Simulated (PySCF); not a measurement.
C3H6FNO2.
SMILES with atom numbers: `[CH3:1][O:2][C@@H:3]([F:4])[C:5]([NH2:6])=[O:7]` (hydrogens: H8, H9, H10 on C1; H11 on C3; H12, H13 on N6)

Computed with PBE0-D3(BJ)/def2-SVP geometry optimisation, gas phase (PySCF).

Problem. List the bond lengths, angles and torsions at this level.

Solution. 
```
                bond  length (pm)   order
               C1–O2        140.9  single
               O2–C3        136.3  single
               C3–F4        138.3  single
               C3–C5        153.0  single
               C5–N6        134.9  single
               C5=O7        121.1  double
C1–H8, C1–H9, C1–H10        110.1  single
              C3–H11        110.5  single
              N6–H12        101.1  single
              N6–H13        101.0  single
```

Bonds in one row agree within 1 pm and their mean is given. Orders are formal, as drawn. A selection of angles:
```
     angle  degrees
  O2–C1–H8    111.4
 O2–C1–H10    107.3
  H8–C1–H9    109.0
  C1–O2–C3    114.8
  O2–C3–F4    109.8
  O2–C3–C5    108.3
 O2–C3–H11    112.9
  F4–C3–C5    109.5
 F4–C3–H11    107.5
 C5–C3–H11    108.8
  C3–C5–N6    113.6
  C3–C5–O7    121.1
  N6–C5–O7    125.3
 C5–N6–H12    119.1
 C5–N6–H13    121.0
H12–N6–H13    119.9
```

Dihedral angles: C1–O2–C3–F4 73° (synclinal); O2–C3–C5–N6 -68° (synclinal).

N6 (amide nitrogen) is planar (angles 121.0°, 119.9° and 119.1°, sum 360.0°, 0.00 Å off the plane of its three neighbours). Of the pairs four or more bonds apart, F4···H13 is among the closest relative to their van der Waals radii: 2.52 Å, 94 % of the sum of Bondi's values. The 3 C–O bonds span 1.211 Å (C5=O7, drawn double) to 1.409 Å (C1–O2, drawn single), a spread of 0.198 Å.

Point group: C1 (no symmetry element, even within 0.4 Å). Whether it is a minimum is left open (no frequencies). The numbers are those of one conformer (C1–O2–C3–F4 73°, O2–C3–C5–N6 -68°, C3–C5–N6–H 179° and -1°).

Time: 57 s; peak memory 0.49 GiB. Hardware: Arm Neoverse N1, one thread, shared host. These figures are those of the optimisation.
